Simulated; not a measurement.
Reaction (substitution at a C–O bond): `CC1=CC(C)=[O+][Sn-]([OH])[O]1` + `OB(Cl)Cl` → `CC1=CC(C)=[O+][B-](Cl)(Cl)O1` + `[OH][Sn][OH]`

Calculated with an electronic-structure code (gas phase, PBE0-D4/def2-TZVP geometries, no zero-point term in ΔE). CCSD(T)/CBS adds triple-zeta CCSD(T) − MP2 to the extrapolated MP2 energy (def2 sets, frozen cores). This one scheme is used for every species. Functionals use def2-TZVPP. Elements past krypton have def2 core potentials. For Sn outer-core shells are correlated without core-valence functions, which leaves a few kJ/mol of doubt a bond. Each species was taken in one conformer, which may not be the lowest.

| level | ΔE (kJ/mol) |
| --- | --- |
| BLYP-D4 | 44.7 |
| r2SCAN-D4 | 36.8 |

(1) What does CCSD(T)/CBS give? (Best estimate.)

Largest T1 diagnostic among the species: 0.018.

Results:

(1) The program gave: +36.2 kJ/mol. The listed levels differ from it by 8.5, 0.6 kJ/mol.

In def2-TZVPP, CCSD(T) changes the Hartree–Fock value by −15.0 kJ/mol (the triples alone add −1.2 kJ/mol) and MP2 changes it by −18.2 kJ/mol. Leaving LDA and LC-ωPBE aside and taking each functional with its dispersion term where it has one, the values, not all of them listed here, spread over 12.1 kJ/mol, from PBE-QIDH to BLYP-D4. LDA lies −18.1 kJ/mol from PBE without D4.

CCSD(T)/CBS has its own doubt, a few kJ/mol and more with outer-core shells, so smaller differences from it don't rank the levels.

Wall times of runs on species here (5 to 17 atoms): BLYP-D4/def2-TZVPP single point (4 runs), 1.1 to 14 s each on 2 to 5 threads, plus one NVIDIA H100 GPU for 2 of the runs; PBE0-D4/def2-TZVP vibrational analysis (2 runs), 38 to 54 s each on 2 threads. The processor was AMD EPYC 7R13 (where recorded). Some hosts and some GPUs were shared, so the times are rough. The program was a development build.
